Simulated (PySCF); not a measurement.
Magnetic shielding above rings: a mixed set.

Probes without a nucleus sit at each ring's centroid and 1 Å off its mean plane on both sides; NICS is minus the shielding there, NICSzz its component along the normal. Level: GIAO PBE0/pcSseg-1 (PySCF, non-relativistic, gas phase) on the GFN2-xTB geometries, one conformer each. Atom numbers follow the mapped SMILES.

Question: Order these rings by mean NICS(1)zz, lowest (most negative) first (ppm).
A. ring C4–C5–C6–N7–C8–N9 in `[O:1]=[C:2]([O-:3])[c:4]1[cH:5][cH:6][n:7][cH:8][n:9]1` (charge -1)
B. ring P3–C4–C5–C6–C8–C9 in `[CH3:1][CH2:2][PH+:3]1[CH2:4][CH2:5][C:6](=[O:7])[CH2:8][CH2:9]1` (charge +1)
C. ring C3–P4–C5–P6–C7–P8 in `[CH3:1][CH2:2][c:3]1[p:4][cH:5][p:6][cH:7][p:8]1`
D. ring C3–Si6–C7–C8–C9 in `[CH:1]#[C:2][C@@:3]1([SiH2:4][Cl:5])[SiH2:6][CH2:7][CH2:8][C@@H:9]1[F:10]`
E. ring C3–C4–P5 in `[CH2:1]=[CH:2][C@@H:3]1[CH2:4][P@@+:5]1([CH2:6][CH3:7])[CH2:8][OH:9]` (charge +1)
F. ring C2–C3–C4–O8 in `[O:1]=[C:2]1[CH2:3][C@H:4]([CH2:5][CH2:6][F:7])[O:8]1`
G. ring C3–C4–C5–P6–C7–N9 in `[CH3:1][S:2][c:3]1[cH:4][cH:5][p:6][c:7]([Cl:8])[n:9]1`

Answer: A (-27.7), C (-23.5), G (-20.2), E (-16.3), D (-2.8), F (-1.2), B (4.5).

```tsv
SMILES	ring	NICS(0)	NICS(1)	NICS(1)zz	HOMA	rms pucker (Å)	ring atoms with four or more neighbours
O=C([O-])c1ccncn1	6-membered ring with 2 N; formal bonds all aromatic	-6.4	-11.2	-27.7	0.98	0.00	0
CCc1pcpcp1	6-membered ring with 3 P; formal bonds all aromatic	-6.1	-9.7	-23.5	0.85	0.00	0
CSc1ccpc(Cl)n1	6-membered ring with N and P; formal bonds all aromatic	-6.0	-9.0	-20.2	0.86	0.00	0
C=C[C@@H]1C[P@@+]1(CC)CO	3-membered ring with P; formal bonds all single	-30.3	-7.5	-16.3	–	0.00	3
C#C[C@@]1([SiH2]Cl)[SiH2]CC[C@@H]1F	5-membered ring with Si; formal bonds all single	-4.1	-3.6	-2.8	–	0.19	5
O=C1C[C@H](CCF)O1	4-membered ring with O; formal bonds all single	-3.0	-2.1	-1.2	–	0.00	2
CC[PH+]1CCC(=O)CC1	6-membered ring with P; formal bonds all single	-0.7	-1.4	4.5	–	0.25	5
```

NICS(0) gives another order. The isotropic NICS(1) gives the same order. HOMA uses Krygowski's 1993 parameters; it is left out where a ring has a four-coordinate atom, a triple bond, no multiple bond or a kind of bond without parameters. NICS(1) and NICS(1)zz are means over the two faces.

Time and hardware: 7 timed runs behind this (PBE0/pcSseg-1 NMR shielding; inputs of 12 to 23 atoms) needed 22 s to 1.7 min of wall time each (median 60 s), on one thread of various AMD EPYC and Arm Neoverse processors (where recorded). Some hosts were shared with other jobs.
